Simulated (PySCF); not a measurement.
Several orderings of computed values.

Species are written as SMILES; each is one conformer at its optimised geometry, gas phase, non-relativistic unless stated; the electronic structure was computed with PySCF and density fitting.

The conformers computed, where there is a choice (atom-mapped SMILES and torsion angles):
- `[CH3:1][C+:2]([CH3:3])[c:4]1[cH:5][cH:6][cH:7][cH:8][cH:9]1`: C1–C2–C4–C5 14°
- `[CH3:1][CH2:2][C:3](=[O:4])/[CH:5]=[CH:6]/[SiH:7]([CH3:8])[CH3:9]`: C1–C2–C3–O4 1°, C2–C3–C5–C6 180°, C5–C6–Si7–C8 -173°
- `[CH3:1][C:2](=[O:3])[O:4][C@@H:5]1[CH2:6][C@@H:7]1[CH3:8]`: C1–C2–O4–C5 180°, C2–O4–C5–C6 -162°
- `[CH3:1]/[CH:2]=[C:3](/[CH3:4])[O:5][C:6]([CH3:7])=[O:8]`: C2–C3–O5–C6 -113°, C3–O5–C6–C7 -178°
- `[CH3:1][CH2:2][C@@:3]1([SiH3:4])[CH2:5][C@H:6]1[C:7]([CH3:8])=[O:9]`: C1–C2–C3–Si4 61°, C5–C6–C7–C8 -163°
- `[CH3:1][C:2](=[O:3])[Si@@H:4]1[SiH2:5][S:6][C@H:7]1[SiH3:8]`: C1–C2–Si4–Si5 166°
- `[F:1][C:2]([F:3])([F:4])[CH2:5][CH2:6][PH:7][CH:8]1[CH2:9][CH2:10]1`: F1–C2–C5–C6 -50°, C2–C5–C6–P7 -50°, C5–C6–P7–C8 -69°, C6–P7–C8–C9 -64°
- `[CH2:1]=[C:2]([CH3:3])[C@@H:4]1[CH2:5][SiH2:6][C@@H:7]1[O:8][CH3:9]`: C1–C2–C4–C5 -124°, Si6–C7–O8–C9 178°
- `[CH2:1]=[CH:2]/[CH:3]=[CH:4]/[O:5][CH2:6][O:7][CH3:8]`: C1–C2–C3–C4 180°, C3–C4–O5–C6 0°, C4–O5–C6–O7 178°, O5–C6–O7–C8 67°
- `[CH3:1][CH:2]([CH3:3])[C@@H:4]1[CH2:5][C@H:6]([C:7]#[N:8])[C@H:9]1[F:10]`: C1–C2–C4–C5 -66°

The conformers of `CC[C@@H]1C[C@H](C#N)C[C@@H]1F` aren't listed.

Question: Rank by HOMO energy, highest first (PBE0/pcSseg-1 at GFN2-xTB geometries).
A. `N#C[C@@H]1C[C@H](F)[C@@H](C1)CC`
B. `CCC(=O)/C=C/[SiH](C)C`
C. `CC(=O)O[C@@H]1C[C@@H]1C`
D. `C[C+](C)C1=CC=CC=C1`

Answer: B (-7.25 eV), C (-7.68 eV), A (-9.07 eV), D (-12.20 eV).

Question: Rank by smallest rotational constant, highest first (GFN2-xTB).
A. `C/C=C(/C)OC(C)=O`
B. `C[C@@H]1[C@H](OC(=O)C)C1`
C. `FC(F)(F)CCPC1CC1`
D. `O=C([Si@H]1[C@H]([SiH3])S[SiH2]1)C`
E. `O=C([C@H]1[C@@](C1)([SiH3])CC)C`

Answer: A (1.185 GHz), B (1.122 GHz), E (0.868 GHz), C (0.592 GHz), D (0.532 GHz).

Question: Give the two extremes of that set in cm⁻¹.

Answer: `CC(=O)[Si@@H]1[SiH2]S[C@H]1[SiH3]`: 0.0177 cm⁻¹; `C/C=C(/C)OC(C)=O`: 0.0395 cm⁻¹.

Question: Rank by HOMO–LUMO gap, lowest first (PBE0/pcSseg-1 at GFN2-xTB geometries).
A. `FC(F)(F)CCPC1CC1`
B. `C=C(C)[C@@H]1C[SiH2][C@@H]1OC`
C. `CCC(=O)/C=C/[SiH](C)C`
D. `CC(=O)[Si@@H]1[SiH2]S[C@H]1[SiH3]`

Answer: D (5.24 eV), C (5.48 eV), B (6.86 eV), A (7.59 eV).

Question: Give the two extremes of that set in kcal/mol.

Answer: `CC(=O)[Si@@H]1[SiH2]S[C@H]1[SiH3]`: 121 kcal/mol; `FC(F)(F)CCPC1CC1`: 175 kcal/mol.

Question: Rank by dipole moment, lowest first (PBE0/pcSseg-1 at GFN2-xTB geometries).
A. `C/C=C(/C)OC(C)=O`
B. `FC(F)(F)CCPC1CC1`
C. `C=C/C=C/OCOC`
D. `C1[C@](CC)([C@@H]1C(C)=O)[SiH3]`
E. `CC(=O)[Si@@H]1[SiH2]S[C@H]1[SiH3]`
F. `CC(C)[C@@H]1C[C@H](C#N)[C@H]1F`

Answer: C (1.26 D), A (1.77 D), D (2.18 D), E (2.56 D), B (3.29 D), F (4.15 D).

Run times: 11 timed runs behind this (PBE0/pcSseg-1 NMR shielding; inputs of 18 to 23 atoms) took 25 s to 2.6 min of wall time each (median 50 s), on one thread of various Arm Neoverse and Intel Xeon processors (where recorded). Some hosts were shared with other jobs, which can slow a run.
